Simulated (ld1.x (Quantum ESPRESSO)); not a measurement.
**Plane-wave convergence, TM potential for Lu**

| Quantity | Value |
| --- | --- |
| Element | lutetium (Lu) |
| Generator | ld1.x (Quantum ESPRESSO) 7.5 |
| Type | norm-conserving Troullier–Martins (Kleinman–Bylander form) |
| Functional | PBEsol |
| Relativity | non-relativistic |
| Frozen core | [Kr] 4d10 4f14 |
| Valence charge | 11 |
| Reference configuration | 5s2 5p6 5d1 6s2 6p0 |
| Partial waves | 5s (bound): rc 1.20 bohr; 5d (bound): rc 2.65 bohr; 5p (bound): rc 1.95 bohr |
| Local potential | the p channel |
| Core correction | a·sin(br)/r model core inside 0.95 bohr |

Occupied shells without a wave of their own: 6s. They enter only through the test configuration that unscreens the potential, and ld1.x also counts them in the model core charge.

The pseudo-atom Hamiltonian at the reference potential is diagonalised in spherical Bessel functions j_l(qr) that vanish at 20 bohr, with q² up to the cutoff. All-electron valence levels (Ry): 5s -3.7374, 6s -0.3022, 5d -0.1956, 5p -2.2157, 6p -0.1064.

Problem. How do the lowest levels (Ry) of each channel move with the cutoff, and are there ghosts?

Solution.

```json
{"cutoff (Ry)": "8", "s #1": "-25.8237", "s #2": "-1.9454", "s #3": "-0.1376", "s #4": "0.0321", "d #1": "-0.0942", "p #1": "-2.0213", "p #2": "-0.0912", "p #3": "0.0476", "f #1": "0.0981", "Σ f·Δε (mRy)": "5191.6"}
{"cutoff (Ry)": "12", "s #1": "-49.2165", "s #2": "-2.8566", "s #3": "-0.2060", "s #4": "0.0181", "d #1": "-0.1596", "p #1": "-2.1877", "p #2": "-0.1056", "p #3": "0.0437", "f #1": "0.0981", "Σ f·Δε (mRy)": "2168.4"}
{"cutoff (Ry)": "18", "s #1": "-88.6719", "s #2": "-3.4702", "s #3": "-0.2662", "s #4": "0.0083", "d #1": "-0.1919", "p #1": "-2.2096", "p #2": "-0.1093", "p #3": "0.0428", "f #1": "0.0981", "Σ f·Δε (mRy)": "657.2"}
{"cutoff (Ry)": "30", "s #1": "-126.3345", "s #2": "-3.6917", "s #3": "-0.2994", "s #4": "0.0034", "d #1": "-0.1956", "p #1": "-2.2143", "p #2": "-0.1095", "p #3": "0.0427", "f #1": "0.0981", "Σ f·Δε (mRy)": "115.9"}
{"cutoff (Ry)": "40", "s #1": "-129.9477", "s #2": "-3.7004", "s #3": "-0.3015", "s #4": "0.0031", "d #1": "-0.1956", "p #1": "-2.2156", "p #2": "-0.1096", "p #3": "0.0427", "f #1": "0.0981", "Σ f·Δε (mRy)": "87.0"}
{"cutoff (Ry)": "50", "s #1": "-134.7159", "s #2": "-3.7101", "s #3": "-0.3029", "s #4": "0.0029", "d #1": "-0.1956", "p #1": "-2.2156", "p #2": "-0.1096", "p #3": "0.0427", "f #1": "0.0981", "Σ f·Δε (mRy)": "64.6"}
{"cutoff (Ry)": "60", "s #1": "-144.2954", "s #2": "-3.7230", "s #3": "-0.3050", "s #4": "0.0026", "d #1": "-0.1956", "p #1": "-2.2157", "p #2": "-0.1096", "p #3": "0.0427", "f #1": "0.0981", "Σ f·Δε (mRy)": "34.0"}
{"cutoff (Ry)": "80", "s #1": "-156.9757", "s #2": "-3.7350", "s #3": "-0.3071", "s #4": "0.0023", "d #1": "-0.1956", "p #1": "-2.2157", "p #2": "-0.1096", "p #3": "0.0427", "f #1": "0.0981", "Σ f·Δε (mRy)": "5.5"}
{"cutoff (Ry)": "110", "s #1": "-158.6253", "s #2": "-3.7362", "s #3": "-0.3073", "s #4": "0.0023", "d #1": "-0.1956", "p #1": "-2.2157", "p #2": "-0.1096", "p #3": "0.0427", "f #1": "0.0981", "Σ f·Δε (mRy)": "2.8"}
{"cutoff (Ry)": "140", "s #1": "-160.1971", "s #2": "-3.7372", "s #3": "-0.3074", "s #4": "0.0022", "d #1": "-0.1956", "p #1": "-2.2157", "p #2": "-0.1096", "p #3": "0.0427", "f #1": "0.0981", "Σ f·Δε (mRy)": "0.6"}
{"cutoff (Ry)": "180", "s #1": "-160.5832", "s #2": "-3.7374", "s #3": "-0.3075", "s #4": "0.0022", "d #1": "-0.1956", "p #1": "-2.2157", "p #2": "-0.1096", "p #3": "0.0427", "f #1": "0.0981", "Σ f·Δε (mRy)": "0.1"}
{"cutoff (Ry)": "400", "s #1": "-160.6967", "s #2": "-3.7374", "s #3": "-0.3075", "s #4": "0.0022", "d #1": "-0.1956", "p #1": "-2.2157", "p #2": "-0.1096", "p #3": "0.0427", "f #1": "0.0981", "Σ f·Δε (mRy)": "0.0"}
```

Result: ghost state, extra bound levels that the all-electron valence spectrum of the same l lacks: s at -2186.4 eV (a true bound ghost makes a file unfit for plane-wave use); 10 mRy is reached at 80 Ry and 1 mRy at 140 Ry.

Note: ghost state, extra bound levels that the all-electron valence spectrum of the same l lacks: s at -2186.4 eV. A true bound ghost makes a file unfit for plane-wave use. ld1.x takes every shell without a wave as core, so the model core holds the 6s electrons as well and exchange and correlation see them twice. This cancels in the reference configuration, but the file is broken for other ones, and its errors say nothing about a proper core correction. Its largest configuration-test error is -1482 meV.

The run behind this took 1.1 s of wall time on one thread (processor not recorded).
